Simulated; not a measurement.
The same redistribution along the group B, Ga, In.

Computed with an electronic-structure code on PBE0-D4/def2-TZVP structures; ΔE is electronic, products minus reactants. CCSD(T)/CBS is the MP2 limit (def2-TZVPP, def2-QZVPP) plus CCSD(T) − MP2 in def2-TZVPP, frozen cores. This one scheme is used for every species. def2 core potentials past Kr. For Ga, In outer-core shells are correlated without core-valence functions, which leaves a few kJ/mol of doubt a bond. Scalar relativity is left out up to krypton. Each species was taken in one conformer, which may not be the lowest.

```tsv
reaction	CCSD(T)/CBS(def2) (kcal/mol)
`CB(Cl)N=C=O` + `N[SiH](Cl)Cl` → `CB(N)Cl` + `O=C=N[SiH](Cl)Cl`	?
`[CH3][Ga]([Cl])[N]=C=O` + `N[SiH](Cl)Cl` → `[CH3][Ga]([NH2])[Cl]` + `O=C=N[SiH](Cl)Cl`	2.1
`[CH3][In]([Cl])[N]=C=O` + `N[SiH](Cl)Cl` → `[CH3][In]([NH2])[Cl]` + `O=C=N[SiH](Cl)Cl`	6.4
```

Question: Fill in the missing values. (An estimate is asked.)

Answer: the program gave: `CB(Cl)N=C=O` + `N[SiH](Cl)Cl` → `CB(N)Cl` + `O=C=N[SiH](Cl)Cl`: -12.7 kcal/mol.

Largest T1 diagnostic: 0.015, for `CB(Cl)N=C=O`.

Wall-clock times of runs on species here: PBE0-D4/def2-TZVP vibrational analysis (8 runs), 73 s to 3.2 min each. They ran on 2 to 4 threads of various AMD EPYC, Arm Neoverse and Intel Xeon processors (where recorded). Some shared hosts; development build.
